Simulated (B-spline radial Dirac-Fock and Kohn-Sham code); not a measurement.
X-ray scattering factor of Al³⁺

System: Al³⁺, [He] 2s2 2p6, inside a Watson sphere of charge -3 and radius 3 Å (a model of the Madelung potential; inside it an electron's potential energy is raised by 14.4 eV).

The run's input, task.json:

```json
{"items": [{
  "Z": 13,
  "q": 3,
  "cfg": [[1, 0, 2], [2, 0, 2], [2, 1, 6]],
  "A": 27,
  "rrms": 3.061,
  "watson": [-3, 3.0],
  "do": ["scatter"],
  "s": [0.0, 0.05, 0.1, 0.15, 0.2, 0.25, 0.3, 0.35, 0.4, 0.45, 0.5, 0.6, 0.7, 0.8, 0.9, 1.0, 1.1, 1.2, 1.4, 1.6, 1.8, 2.0, 2.5, 3.0, 3.5, 4.0, 5.0, 6.0],
  "pz": [0, 0.1, 0.2, 0.3, 0.4, 0.5, 0.6, 0.8, 1.0, 1.2, 1.4, 1.6, 1.8, 2.0, 2.5, 3.0, 4.0, 5.0, 7.0, 10.0, 15.0, 20.0, 30.0, 40.0, 60.0, 100.0],
  "hv_scatter": [1000, 2000, 5000, 8047.8, 17479.3, 30000, 100000, 1000000]
}]}
```

Launch: `python xray_run.py task.json out`

Level of theory: Dirac-Fock densities; a B-spline atomic structure program. f₀ is the Fourier transform of the spherical electron density, S the Waller-Hartree incoherent function, and s = sin θ/λ. The electron scattering factor follows from the Mott-Bethe formula f_e = 0.023934 Å⁻¹·(Z − f₀)/s².

```
s (Å⁻¹)      f₀      S  f_e (Å)
      0  10.000  0.000        –
   0.05   9.934  0.080   29.357
    0.1   9.738  0.312    7.807
   0.15   9.425  0.677    3.802
    0.2   9.013  1.147    2.386
   0.25   8.523  1.690    1.714
    0.3   7.979  2.275    1.335
   0.35   7.404  2.874    1.093
    0.4   6.819  3.465    0.925
   0.45   6.243  4.033    0.799
    0.5   5.690  4.565    0.700
    0.6   4.689  5.503    0.553
    0.7   3.859  6.262    0.447
    0.8   3.202  6.856    0.366
    0.9   2.701  7.312    0.304
      1   2.325  7.660    0.255
    1.1   2.047  7.929    0.217
    1.2   1.842  8.142    0.185
    1.4   1.574  8.462    0.140
    1.6   1.410  8.705    0.108
    1.8   1.293  8.907    0.086
      2   1.195  9.081    0.071
    2.5   0.977  9.424    0.046
      3   0.780  9.651    0.032
    3.5   0.612  9.793    0.024
      4   0.477  9.878    0.019
      5   0.289  9.956    0.012
      6   0.179  9.984    0.009
```

f₀ starts at the number of electrons, 10, and has fallen to half at s ≈ 0.57 Å⁻¹. The sum of ⟨r²⟩ over the electrons is 3.627 bohr². For an ion f_e diverges as s goes to zero, because of the net charge.

Values without a named source are computed, but for edge energies of neutral atoms, which are taken from tables.
